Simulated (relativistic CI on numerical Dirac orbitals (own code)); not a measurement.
Cn⁴⁰⁺: computed level list

Method of calculation: Dirac-Coulomb-Breit CI, separate exchange-only KLI orbitals for each configuration, model QED (radiative potential, 1s self-energy scaled to tabulated hydrogen-like ionisation energies up to Z = 110 and extrapolated), unscaled Slater integrals (own radial code, finite nucleus).

Configurations in the expansion (outside the closed core [Kr] 4d10 4f14): 5s2 5p6 5d4, 5s2 5p6 5d3 5f, 5s2 5p5 5d5, 5s2 5p6 5d3 5g, 5s2 5p6 5d3 6s, 5s 5p6 5d5, 5s2 5p6 5d2 5f 6s, 5s2 5p6 5d3 6p, 5s 5p6 5d4 5f, 5s2 5p6 5d2 6s 6p, 5s2 5p6 5d2 6s2, 5s2 5p6 5d 5f 6s2, 5s2 5p6 5d 5g 6s2, 5s2 5p6 5d 6s2 6p, 5p6 5d6, 5p5 5d7. Double excitations out of closed p, d and f shells are left out; levels of such configurations are missing from the list, as are those of other unlisted configurations, and high levels can miss mixing partners.

The lowest level is 5s2 5p6 5d4 3P_0, with 61 % of that term; Hund's rules for 5s2 5p6 5d4 give 5D with J = 0, of which the calculation keeps J, while another term leads.

```csv
No.,Configuration,Term,J,E (eV),%,Lifetime (s)
1,5s2 5p6 5d4,3P,0,0.000,61,
2,5s2 5p6 5d4,5D,1,36.595,54,1.67e-06
3,5s2 5p6 5d4,3F,4,41.123,27,
4,5s2 5p6 5d4,5D,2,42.146,25,2.66e-04
5,5s2 5p6 5d4,3F,3,43.167,31,2.77e-02
6,5s2 5p6 5d4,5D,2,76.137,60,1.01e-06
7,5s2 5p6 5d4,5D,0,76.250,68,7.64e-07
8,5s2 5p6 5d4,3H,4,77.636,40,1.66e-06
9,5s2 5p6 5d4,5D,3,78.030,48,1.67e-06
10,5s2 5p6 5d4,3H,5,79.631,66,3.43e-06
11,5s2 5p6 5d4,1I,6,80.962,56,1.61e-03
12,5s2 5p6 5d4,3D,1,81.080,46,1.85e-06
13,5s2 5p6 5d4,3F,3,82.024,45,2.68e-06
14,5s2 5p6 5d4,3G,4,82.698,51,8.42e-06
15,5s2 5p6 5d4,3F,2,83.035,34,5.46e-06
16,5s2 5p6 5d4,3F,2,87.364,54,1.61e-06
17,5s2 5p6 5d4,3F,4,89.116,64,5.76e-06
18,5s2 5p6 5d4,1D,2,93.496,51,2.55e-05
19,5s2 5p6 5d4,1S,0,99.432,56,6.21e-06
20,5s2 5p6 5d4,5D,4,117.341,43,8.43e-07
21,5s2 5p6 5d4,3F,3,117.598,39,7.58e-07
22,5s2 5p6 5d4,3D,1,119.259,43,6.31e-07
23,5s2 5p6 5d4,3G,5,120.225,66,1.50e-06
24,5s2 5p6 5d4,3H,6,120.620,56,1.82e-06
25,5s2 5p6 5d4,3F,2,122.625,45,9.94e-07
26,5s2 5p6 5d4,3D,3,123.395,37,1.31e-06
27,5s2 5p6 5d4,1S,0,125.666,66,1.67e-06
28,5s2 5p6 5d4,3P,1,128.115,86,1.10e-06
29,5s2 5p6 5d4,3F,3,128.379,63,1.50e-06
30,5s2 5p6 5d4,1G,4,128.743,61,1.47e-06
31,5s2 5p6 5d4,1D,2,129.620,53,1.54e-06
32,5s2 5p6 5d4,3F,4,160.681,45,6.25e-07
33,5s2 5p6 5d4,1D,2,163.648,29,6.13e-07
34,5s2 5p6 5d4,3P,0,171.819,58,5.32e-07
35,5p5 5d5(2D),3F°,4,203.848,29,5.90e-11
36,5p5 5d5(2D),3P°,2,206.245,24,5.54e-11
37,5p5 5d5(2D),3D°,3,210.607,29,5.52e-11
38,5p5 5d5(2F),3D°,1,216.642,31,2.03e-12
39,5p5 5d5(6S),7P°,4,238.468,34,6.30e-11
40,5s2 5p5 5d5,5P°,3,241.667,21,4.45e-11
41,5p5 5d5(4D),5P°,2,242.074,19,2.38e-11
42,5p5 5d5(4D),5F°,5,242.076,33,5.41e-11
43,5d3(2D) 5f,3H°,4,242.638,38,3.65e-10
44,5p5 5d5(2G),3H°,6,242.798,38,7.47e-11
45,5p5 5d5(4D),5P°,1,243.382,31,6.43e-11
46,5p5 5d5(4P),5D°,3,243.500,25,2.93e-11
47,5d3(2D) 5f,3F°,2,244.246,32,7.37e-11
48,5p5 5d5(2F),3F°,4,244.265,40,5.43e-11
49,5p5 5d5(2S),3P°,2,244.845,26,3.76e-11
50,5p5 5d5(2H),3I°,7,245.379,46,1.36e-10
51,5p5 5d5(2D),3F°,4,246.440,26,3.32e-11
52,5p5 5d5(2F),3G°,5,246.926,31,2.20e-11
53,5d3(2D) 5f,3G°,3,247.912,30,6.73e-11
54,5p5 5d5(2F),3F°,3,248.036,26,3.57e-11
55,5p5 5d5(2G),3G°,4,249.182,25,1.21e-10
56,5p5 5d5(2G),3H°,6,249.493,45,1.26e-10
57,5p5 5d5(2G),3G°,5,249.710,33,6.33e-11
58,5p5 5d5(4P),3D°,2,250.456,26,4.01e-11
59,5p5 5d5(2F),3D°,1,251.393,39,2.17e-11
60,5p5 5d5(4F),5D°,0,252.726,42,1.96e-12
61,5p5 5d5(2G),3F°,2,252.927,26,2.00e-11
62,5s2 5p5 5d5,3G°,3,254.120,15,1.11e-11
63,5p5 5d5(4G),5F°,1,255.602,21,1.72e-12
64,5p5 5d5(2D),3D°,2,256.134,37,9.46e-12
65,5p5 5d5(2D),3F°,4,256.598,29,2.56e-11
66,5p5 5d5(2F),3G°,5,256.801,40,3.59e-11
67,5p5 5d5(2F),3D°,2,259.772,17,2.66e-12
68,5p5 5d5(2I),3H°,4,260.137,17,1.75e-12
69,5p5 5d5(2D),3P°,1,260.217,37,2.43e-11
70,5p5 5d5(2G),3G°,3,260.815,19,2.09e-12
```

Energies count from the lowest computed level; ° marks odd parity; lifetimes are radiative, by E1, M1, E2, M2, E3 decay to levels of this space only; some are left blank where a channel outside the calculation adds to the decay or the decay crosses a small, uncertain gap. Percentages are summed over parent terms; the parents shown are those of the largest component, closed shells are left out there.

The mean weight of the leading LS term, summed over parents, in these 70 levels is 40 %, and that of the leading jj configuration (from the same eigenvectors) 93 %, so jj coupling describes them better and the LS labels are nominal.

At this charge energies of transitions that change n are usually good to better than 1 %, and those within a shell (Δn = 0) to a few per cent. Terms inside the open d or f shell come out 10 to 20 % too wide with unscaled integrals.

LS names give the leading component of a level, which can be under half, so a name can repeat, a term be missing and a line seem to break the LS rules.

Timing: the calculation behind this took 2.1 s on one thread of Intel Xeon Platinum 8488C (Sapphire Rapids). The host was shared with other jobs.
